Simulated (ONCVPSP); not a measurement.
Building the ONCV potential for scandium (Sc) (PBE, scalar-relativistic).

Input for ONCVPSP 4.0.1:

```
# ATOM AND REFERENCE CONFIGURATION
# atsym  z   nc   nv     iexc    psfile
  Sc 21.00    3    4        4      upf
#
#   n    l    f
    1    0    2.00
    2    0    2.00
    2    1    6.00
    3    0    2.00
    3    1    6.00
    3    2    1.00
    4    0    2.00
#
# PSEUDOPOTENTIAL AND OPTIMIZATION
# lmax
    3
#
#   l,   rc,      ep,       ncon, nbas, qcut
    0    1.80    0.00    3    6    7.70
    1    1.20    0.00    4    8    8.10
    2    2.15    0.00    3    8    6.40
    3    2.10    0.03    3    6    4.70
#
# LOCAL POTENTIAL
# lloc, lpopt,  rc(5),   dvloc0
    4    3    0.95    2.00
#
# VANDERBILT-KLEINMAN-BYLANDER PROJECTORs
# l, nproj, debl
    0    2    1.60
    1    2    1.10
    2    2    2.80
    3    1    3.70
#
# MODEL CORE CHARGE
# icmod, fcfact, rcfact
    2    0.30    0.70
#
# LOG DERIVATIVE ANALYSIS
# epsh1, epsh2, depsh
   -4.00    5.00    0.02
#
# OUTPUT GRID
# rlmax, drl
    6.00    0.01
#
# TEST CONFIGURATIONS
# ncnf
    4
# nvcnf
#   n    l    f
    4
    3    0    2.00
    3    1    6.00
    3    2    1.00
    4    0    1.00
#
    4
    3    0    2.00
    3    1    6.00
    3    2    1.00
    4    0    0.00
#
    4
    3    0    2.00
    3    1    6.00
    3    2    0.00
    4    0    0.00
#
    4
    3    0    2.00
    3    1    5.00
    3    2    1.00
    4    0    2.00
#
```

Command:

```bash
oncvpsp.x < Sc.dat > Sc.out
```

Resulting log (shortened: citation, most of the input echo, consistency checks and plot data are left out):

```
ONCVPSP  (Optimized Norm-Conservinng Vanderbilt PSeudopotential)
scalar-relativistic version 4.0.1

#   n    l    f        energy (Ha)
    1    0    2.00    -1.6159673E+02
    2    0    2.00    -1.7431266E+01
    2    1    6.00    -1.4268282E+01
    3    0    2.00    -2.0226482E+00
    3    1    6.00    -1.2356802E+00
    3    2    1.00    -1.1882432E-01
    4    0    2.00    -1.5372740E-01

Reference configufation results
  iterations    25
  all-electron total energy (Ha)   -7.64056381D+02

Begin loop to  construct optimized pseudo wave functions
and semi-local pseudopoentials for all angular momenta

Calculating optimized projector #   1

 for l=   0

    Fraction of norm inside rc  0.946687
    Optimizing pswf for qcut=   7.69 a_B^-1,  ecut=  29.60 Ha
    Residual kinetic energy error=  1.65D-07 Ha

    Energy error per electron        Cutoff
         Ha          eV             Ha
         0.01000     0.27211       11.88
         0.00100     0.02721       17.66
         0.00010     0.00272       21.71
         0.00001     0.00027       25.06

Calculating optimized projector #   2

 for l=   0

    Fraction of norm inside rc  0.047403
    Optimizing pswf for qcut=   7.69 a_B^-1,  ecut=  29.60 Ha
    Residual kinetic energy error=  8.48D-08 Ha

    Energy error per electron        Cutoff
         Ha          eV             Ha
         0.01000     0.27211        3.88
         0.00100     0.02721       13.91
         0.00010     0.00272       19.41
         0.00001     0.00027       23.42

WARNING wellstate: negative energy specified for n= 4 l=  1
WARNING scattering state with energy  0.25000000
WARNING will be used for the first projector

   Wellstate for l =  1  n =  4
     eigenvalue =   0.2500
     asymptotic potential =   0.7500
     half-point radius =  3.8390

Calculating optimized projector #   1

 for l=   1

    Fraction of norm inside rc  0.589336
    Optimizing pswf for qcut=   8.09 a_B^-1,  ecut=  32.69 Ha
    Residual kinetic energy error=  9.83D-05 Ha

    Energy error per electron        Cutoff
         Ha          eV             Ha
         0.01000     0.27211       12.28
         0.00100     0.02721       16.64
         0.00010     0.00272       32.71
         0.00001     0.00027      127.22

Calculating optimized projector #   2

 for l=   1

    Fraction of norm inside rc  0.072893
    Optimizing pswf for qcut=   8.09 a_B^-1,  ecut=  32.69 Ha
    Residual kinetic energy error=  2.56D-05 Ha

    Energy error per electron        Cutoff
         Ha          eV             Ha
         0.01000     0.27211       10.33
         0.00100     0.02721       14.35
         0.00010     0.00272       25.85
         0.00001     0.00027       40.20

   Wellstate for l =  2  n =  6
     eigenvalue =   2.6812
     asymptotic potential =   3.1812
     half-point radius =  4.3980

Calculating optimized projector #   1

 for l=   2

    Fraction of norm inside rc  0.696073
    Optimizing pswf for qcut=   6.39 a_B^-1,  ecut=  20.42 Ha
    Residual kinetic energy error=  1.54D-05 Ha

    Energy error per electron        Cutoff
         Ha          eV             Ha
         0.01000     0.27211       13.43
         0.00100     0.02721       16.28
         0.00010     0.00272       18.78
         0.00001     0.00027       24.81

Calculating optimized projector #   2

 for l=   2

    Fraction of norm inside rc  0.180068
    Optimizing pswf for qcut=   6.39 a_B^-1,  ecut=  20.42 Ha
    Residual kinetic energy error=  6.75D-04 Ha

    Energy error per electron        Cutoff
         Ha          eV             Ha
         0.01000     0.27211       16.68
         0.00100     0.02721       20.09
         0.00010     0.00272       62.96
         0.00001     0.00027      110.46

   Wellstate for l =  3  n =  4
     eigenvalue =   0.0300
     asymptotic potential =   0.5300
     half-point radius = 77.0418

Calculating optimized projector #   1

 for l=   3

    Fraction of norm inside rc  0.000001
    Optimizing pswf for qcut=   4.70 a_B^-1,  ecut=  11.02 Ha
    Residual kinetic energy error=  1.07D-04 Ha

    Energy error per electron        Cutoff
         Ha          eV             Ha
         0.01000     0.27211        0.00
         0.00100     0.02721        0.06
         0.00010     0.00272       17.54

Construct Vanderbilt / Kleinmman-Bylander projectors

B matrix Hermiticity error, ll=   0
   1   2    1.0285E-04

  Orthonormal projector coefficients  7.2377E+00  1.2934E+00

B matrix Hermiticity error, ll=   1
   1   2    1.1825E-04

  Orthonormal projector coefficients  3.6070E+00  9.1233E-01

B matrix Hermiticity error, ll=   2
   1   2    7.0997E-05

  Orthonormal projector coefficients -2.3913E+00 -1.3616E+00

Model core correction analysis
  based on d2Exc/dn_idn_j

d2excae - all-electron derivatives

   -4.135244D-02   -3.757745D-02   -2.235542D-02   -2.253572D-03
   -3.757789D-02   -3.549766D-02   -2.277396D-02   -2.811295D-03
   -2.235597D-02   -2.277433D-02   -2.146086D-02   -1.129068D-02
   -2.253129D-03   -2.810585D-03   -1.128688D-02   -2.936797D-02

d2excps - pseudofunction derivatives with no core correction

   -4.595326D-02   -3.900623D-02   -2.141471D-02   -2.744760D-03
   -3.900705D-02   -3.730830D-02   -2.347349D-02   -2.932960D-03
   -2.141468D-02   -2.347351D-02   -2.400585D-02   -1.101395D-02
   -2.744693D-03   -2.932279D-03   -1.101025D-02   -2.938360D-02

rms 2nd derivative error    1.549634E-03

amplitude prefactor, scale prefactor
    9.7958    1.1915

d2excps - pseudofunction derivatives with core correction

   -3.881770D-02   -3.685918D-02   -2.146412D-02   -2.145717D-03
   -3.685922D-02   -3.644257D-02   -2.368579D-02   -2.733756D-03
   -2.146414D-02   -2.368587D-02   -2.423659D-02   -1.099688D-02
   -2.145260D-03   -2.733060D-03   -1.099318D-02   -2.933519D-02

rms 2nd derivative error    1.104421E-03

Pseudoatom total energy  -46.628819

Diagnostic tests using Vanderbilt-Kleinman-Bylander pseudopotentials
  1 or more projectors used as specified by nproj input data

   l    rcore       rmatch      e in        delta e   norm test  slope test

   0   1.8020154   1.8567285  -2.0226482  -0.0000001   1.0000998   1.0000923
   0   1.8020154   1.8567285  -0.1537274   0.0000023   1.0000295   1.0000172

   1   1.2069625   1.2436085  -1.2356802  -0.0000150   1.0000913   1.0001244
   1   1.2069625   1.2436085   0.2500000   0.0000026   1.0002257   1.0002257

   2   2.1562441   2.2217123  -0.1188243  -0.0000373   0.9999514   0.9997544
   2   2.1562441   2.2217123   2.6811757  -0.0002732   1.0000132   1.0000132

   3   2.1052613   2.1691816   0.0300000   0.0000536   0.9999924   0.9999924

 Testing for bound ghosts
   n   l    E NL Schr. Eq   E Basis Diag.   E Cutoff

   1   0       -2.022648       -2.022608     39.54
   2   0       -0.153725       -0.088903     39.54

   2   1       -1.235695       -1.233112    207.28

   3   2       -0.118862       -0.116202     74.07

 Testing for highly-localized positive-energy ghosts
       l    <radius>/rc     E Basis Diag.   E Cutoff

Test configuration 0

   n   l     f        eae           eps        diff
   1   0  2.0000 -161.59672778
   2   0  2.0000  -17.43126625
   2   1  6.0000  -14.26828191
   3   0  2.0000   -2.02264824   -2.02264831   -6.87D-08
   3   1  6.0000   -1.23568018   -1.23569520   -1.50D-05
   3   2  1.0000   -0.11882432   -0.11886163   -3.73D-05
   4   0  2.0000   -0.15372740   -0.15372507    2.32D-06

    Total energies and differences
      AE_ref= -7.64056381D+02  AE_tst= -7.64056381D+02  dif=  0.00D+00
      PS_ref= -4.66288189D+01  PS_tst= -4.66288189D+01  dif=  1.28D-13
      PSP excitation error= -1.28D-13

Test configuration 1

   n   l     f        eae           eps        diff
   1   0  2.0000 -161.85843306
   2   0  2.0000  -17.68871219
   2   1  6.0000  -14.52609926
   3   0  2.0000   -2.27982166   -2.28111457   -1.29D-03
   3   1  6.0000   -1.49277546   -1.49362618   -8.51D-04
   3   2  1.0000   -0.36630113   -0.36683946   -5.38D-04
   4   0  1.0000   -0.35748841   -0.35750599   -1.76D-05

    Total energies and differences
      AE_ref= -7.64056381D+02  AE_tst= -7.63802925D+02  dif=  2.53D-01
      PS_ref= -4.66288189D+01  PS_tst= -4.63753477D+01  dif=  2.53D-01
      PSP excitation error= -1.49D-05

Test configuration 2

   n   l     f        eae           eps        diff
   1   0  2.0000 -162.17493495
   2   0  2.0000  -17.99960394
   2   1  6.0000  -14.83746569
   3   0  2.0000   -2.58722222   -2.59044631   -3.22D-03
   3   1  6.0000   -1.79893168   -1.80102816   -2.10D-03
   3   2  1.0000   -0.65823575   -0.65939350   -1.16D-03

    Total energies and differences
      AE_ref= -7.64056381D+02  AE_tst= -7.63333718D+02  dif=  7.23D-01
      PS_ref= -4.66288189D+01  PS_tst= -4.59060210D+01  dif=  7.23D-01
      PSP excitation error= -1.35D-04

Test configuration 3

psatom: WARNING lschvkbb convergence error n,l,iter=   3   2   4
ea(ii),et,emin,emax -1.293053E-01 -1.422358E-01 -1.422358E-01 -1.422358E-01
run_config: WARNING for fully non-local PS atom, stg. 1
 WARNING no output for configuration 4

Test configuration 4

   n   l     f        eae           eps        diff
   1   0  2.0000 -162.24627261
   2   0  2.0000  -18.03668466
   2   1  6.0000  -14.87898591
   3   0  2.0000   -2.53690044   -2.54605648   -9.16D-03
   3   1  5.0000   -1.73649887   -1.74119802   -4.70D-03
   3   2  1.0000   -0.56226200   -0.55251489    9.75D-03
   4   0  2.0000   -0.42367444   -0.42430215   -6.28D-04

    Total energies and differences
      AE_ref= -7.64056381D+02  AE_tst= -7.62579902D+02  dif=  1.48D+00
      PS_ref= -4.66288189D+01  PS_tst= -4.51494780D+01  dif=  1.48D+00
      PSP excitation error= -2.86D-03
```

The run took about 2.9 s on one core of a shared server CPU.
